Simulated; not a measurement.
Results of a calculation; reference values are marked as such.
All-electron atom: Eu V in [Xe] 4f4.75 5d0.25 (fractional occupations, a model configuration). Code: a radial shooting solver on a logarithmic mesh with Libxc functionals. Model: scalar-relativistic Kohn-Sham, r2SCAN, spin-polarised, spherical densities, finite nucleus; open shells are filled with parallel spins first (spin-orbit coupling, left out, can overturn this in heavy ions); meta-GGA in the generalised Kohn-Sham scheme; Fermi nuclear charge, rms radius 5.1115 fm.

Normalised radial functions P(r) = r R(r), r in bohr:

r,5p down,4f up,4f down
0.001406,0.0017,0.0000,0.0000
0.001624,0.0022,0.0000,0.0000
0.001875,0.0028,0.0000,0.0000
0.002165,0.0036,0.0000,0.0000
0.002481,0.0046,0.0000,0.0000
0.002865,0.0059,0.0000,0.0000
0.003309,0.0075,0.0000,0.0000
0.003821,0.0096,0.0000,0.0000
0.004413,0.0122,0.0000,0.0000
0.005097,0.0155,0.0000,0.0000
0.005839,0.0195,0.0000,0.0000
0.006744,0.0247,0.0000,0.0000
0.007788,0.0312,0.0000,0.0000
0.008995,0.0392,0.0000,0.0000
0.01039,0.0490,0.0000,0.0000
0.0119,0.0601,0.0001,0.0001
0.01374,0.0741,0.0001,0.0001
0.01587,0.0906,0.0002,0.0002
0.01833,0.1095,0.0003,0.0003
0.02117,0.1306,0.0005,0.0005
0.02426,0.1521,0.0008,0.0007
0.02801,0.1754,0.0013,0.0012
0.03235,0.1977,0.0021,0.0021
0.03736,0.2164,0.0034,0.0034
0.04315,0.2285,0.0056,0.0055
0.04943,0.2302,0.0088,0.0087
0.05709,0.2175,0.0140,0.0139
0.06593,0.1861,0.0221,0.0218
0.07614,0.1330,0.0342,0.0338
0.08794,0.0580,0.0521,0.0515
0.1016,-0.0352,0.0780,0.0771
0.1164,-0.1319,0.1121,0.1108
0.1344,-0.2296,0.1611,0.1592
0.1552,-0.3035,0.2260,0.2233
0.1792,-0.3328,0.3087,0.3048
0.207,-0.2999,0.4097,0.4044
0.2371,-0.2051,0.5203,0.5133
0.2739,-0.0450,0.6490,0.6399
0.3163,0.1504,0.7824,0.7707
0.3653,0.3388,0.9095,0.8956
0.4218,0.4689,1.0183,1.0017
0.4833,0.4982,1.0911,1.0734
0.5582,0.4069,1.1254,1.1077
0.6446,0.1966,1.1103,1.0945
0.7444,-0.0948,1.0488,1.0365
0.8597,-0.4110,0.9491,0.9421
0.985,-0.6785,0.8304,0.8302
1.138,-0.8774,0.6911,0.6986
1.314,-0.9592,0.5495,0.5652
1.517,-0.9240,0.4153,0.4372
1.752,-0.7946,0.2964,0.3204
2.024,-0.6112,0.1982,0.2205
2.318,-0.4286,0.1263,0.1448
2.677,-0.2605,0.0719,0.0855
3.092,-0.1380,0.0368,0.0458
3.571,-0.0628,0.0167,0.0219
4.124,-0.0241,0.0066,0.0092
4.725,-0.0082,0.0023,0.0035
5.457,-0.0021,0.0006,0.0011
6.302,-0.0004,0.0001,0.0003

5p down: eigenvalue -66.469 eV, 3 radial nodes at r = 0.0964, 0.283, 0.712 bohr, <r> = 1.50 bohr, 90 % of the charge inside 2.16 bohr. 4f up: eigenvalue -56.600 eV, 0 radial nodes, <r> = 0.806 bohr, 90 % of the charge inside 1.33 bohr. 4f down (empty): eigenvalue -51.098 eV, 0 radial nodes, <r> = 0.827 bohr, 90 % of the charge inside 1.39 bohr.

Run time: the run behind this took 0.31 s (wall time) on one thread (processor not recorded).
